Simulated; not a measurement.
The berkelium ion Bk3+, 94 electrons, occupied as [Hg] 5f9 6p5 (not the ground configuration). All-electron calculation, scalar-relativistic Kohn-Sham, SCAN, spin-polarised, spherical densities, finite nucleus; open shells are filled with parallel spins first (spin-orbit coupling, left out, can overturn this in heavy ions); meta-GGA in the generalised Kohn-Sham scheme; Fermi nuclear charge, rms radius 5.82 fm (estimated from 0.836 A^(1/3) + 0.57 fm). Program: a radial shooting solver on a logarithmic mesh with Libxc functionals.

Normalised radial functions P(r) = r R(r), r in bohr:

| r | 6s down | 6p down | 5f up |
|---|---|---|---|
| 0.000969 | 0.0783 | 0.0026 | 0.0000 |
| 0.001128 | 0.0855 | 0.0033 | 0.0000 |
| 0.001324 | 0.0934 | 0.0042 | 0.0000 |
| 0.001541 | 0.1012 | 0.0053 | 0.0000 |
| 0.001809 | 0.1094 | 0.0068 | 0.0000 |
| 0.002106 | 0.1171 | 0.0087 | 0.0000 |
| 0.002451 | 0.1243 | 0.0109 | 0.0000 |
| 0.002876 | 0.1312 | 0.0140 | 0.0000 |
| 0.003349 | 0.1365 | 0.0176 | 0.0000 |
| 0.00393 | 0.1401 | 0.0225 | 0.0000 |
| 0.004575 | 0.1411 | 0.0281 | 0.0000 |
| 0.005369 | 0.1387 | 0.0355 | 0.0000 |
| 0.00625 | 0.1323 | 0.0440 | 0.0000 |
| 0.007334 | 0.1201 | 0.0548 | 0.0001 |
| 0.008538 | 0.1025 | 0.0669 | 0.0001 |
| 0.00994 | 0.0783 | 0.0809 | 0.0002 |
| 0.01166 | 0.0454 | 0.0975 | 0.0003 |
| 0.01358 | 0.0072 | 0.1146 | 0.0005 |
| 0.01594 | -0.0391 | 0.1330 | 0.0010 |
| 0.01855 | -0.0863 | 0.1496 | 0.0016 |
| 0.02177 | -0.1352 | 0.1637 | 0.0028 |
| 0.02534 | -0.1752 | 0.1712 | 0.0047 |
| 0.02974 | -0.2029 | 0.1691 | 0.0079 |
| 0.03462 | -0.2075 | 0.1538 | 0.0129 |
| 0.04031 | -0.1839 | 0.1223 | 0.0206 |
| 0.0473 | -0.1243 | 0.0699 | 0.0332 |
| 0.05507 | -0.0361 | 0.0030 | 0.0512 |
| 0.06462 | 0.0786 | -0.0788 | 0.0787 |
| 0.07523 | 0.1876 | -0.1553 | 0.1152 |
| 0.08828 | 0.2714 | -0.2160 | 0.1664 |
| 0.1028 | 0.2907 | -0.2352 | 0.2276 |
| 0.1206 | 0.2237 | -0.1973 | 0.3028 |
| 0.1404 | 0.0776 | -0.1013 | 0.3785 |
| 0.1635 | -0.1185 | 0.0396 | 0.4485 |
| 0.1918 | -0.3104 | 0.1972 | 0.4989 |
| 0.2233 | -0.4031 | 0.3048 | 0.5067 |
| 0.2621 | -0.3446 | 0.3206 | 0.4545 |
| 0.3051 | -0.1348 | 0.2175 | 0.3368 |
| 0.358 | 0.1816 | 0.0034 | 0.1414 |
| 0.4168 | 0.4594 | -0.2394 | -0.0992 |
| 0.4891 | 0.5870 | -0.4343 | -0.3758 |
| 0.5694 | 0.4774 | -0.4810 | -0.6257 |
| 0.6629 | 0.1586 | -0.3571 | -0.8271 |
| 0.7779 | -0.2916 | -0.0705 | -0.9539 |
| 0.9056 | -0.7031 | 0.2812 | -0.9893 |
| 1.063 | -0.9870 | 0.6250 | -0.9463 |
| 1.237 | -1.0547 | 0.8404 | -0.8477 |
| 1.452 | -0.9434 | 0.9212 | -0.7082 |
| 1.69 | -0.7345 | 0.8696 | -0.5637 |
| 1.983 | -0.4902 | 0.7178 | -0.4166 |
| 2.309 | -0.2928 | 0.5283 | -0.2928 |
| 2.688 | -0.1498 | 0.3430 | -0.1912 |
| 3.154 | -0.0614 | 0.1881 | -0.1114 |
| 3.672 | -0.0217 | 0.0912 | -0.0601 |
| 4.309 | -0.0057 | 0.0354 | -0.0276 |
| 5.017 | -0.0013 | 0.0118 | -0.0114 |
| 5.887 | -0.0002 | 0.0029 | -0.0037 |
| 6.854 | 0.0000 | 0.0006 | -0.0011 |
| 8.043 | 0.0000 | 0.0001 | -0.0002 |
| 9.363 | 0.0000 | 0.0000 | 0.0000 |

6s down: eigenvalue -79.905 eV, 5 radial nodes at r = 0.0139, 0.0580, 0.149, 0.328, 0.703 bohr, <r> = 1.33 bohr, 90 % of the charge inside 1.89 bohr. 6p down: eigenvalue -48.666 eV, 4 radial nodes at r = 0.0554, 0.157, 0.359, 0.803 bohr, <r> = 1.65 bohr, 90 % of the charge inside 2.37 bohr. 5f up: eigenvalue -31.559 eV, 1 radial node at r = 0.393 bohr, <r> = 1.17 bohr, 90 % of the charge inside 1.87 bohr.

Empty levels of this run are not shown, since the potential may be unsettled where no density lies.

Run time: the run behind this needed 0.33 s of wall time on one thread (processor not recorded).
